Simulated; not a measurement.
## Worked example: SiH2(NH2)2 + C2H4ClSn → SiH(NH2)2 + C2H5ClSn

Gas-phase species: SiH2(NH2)2, singlet; C2H4ClSn `C=[CH][SnH][Cl]`, doublet; SiH(NH2)2, doublet; C2H5ClSn `C=[CH][SnH2][Cl]`, singlet. A radical takes H: the energy is the difference in strength between the Si–H bond broken and the Sn–H bond made.

Shapes, held fixed at every level: PBE0-D4/def2-TZVP. Flexible molecules stand in one conformer, not always the lowest. Programs: an electronic-structure code. The zero-point and thermal change to 298 K, harmonic and unscaled (PBE0-D4/def2-TZVP), is -3.9 kJ/mol.

At CCSD(T)/def2-TZVPP; 1 Eh = 2625.50 kJ/mol:

```
   species  energy (Eh)
SiH2(NH2)2  -402.065067
  C2H4ClSn  -751.835941
 SiH(NH2)2  -401.409703
  C2H5ClSn  -752.459705
```

Question: Work out ΔH(298 K) of the reaction at this level.

Answer: 
1. Products less reactants: (-401.409703) + (-752.459705) − [(-402.065067) + (-751.835941)] = 0.031600 Eh = +83.0 kJ/mol.
2. With the thermal change: +83.0 + (-3.9) = +79.1 kJ/mol.

Other levels give +73.5 (MP2/def2-TZVPP) to +84.2 kJ/mol (B2PLYP/def2-TZVPP). No measured value is set beside it here. Spin contamination: C2H4ClSn (⟨S²⟩ up to 0.80). Open shells run unrestricted. For atoms past krypton def2 sets carry core potentials with scalar relativity. Outer-core shells of Sn are correlated, in sets that cover them unevenly.

Time and hardware: 22 timed runs behind this (inputs of 8 to 9 atoms) needed 1 s to 5.4 min of wall time each (median 6 s), on 2 to 4 threads of various AMD EPYC, Arm Neoverse and Intel Xeon processors (where recorded), plus one NVIDIA H100 GPU for one of the runs. Some hosts and some GPUs were shared, and the program was a development build.
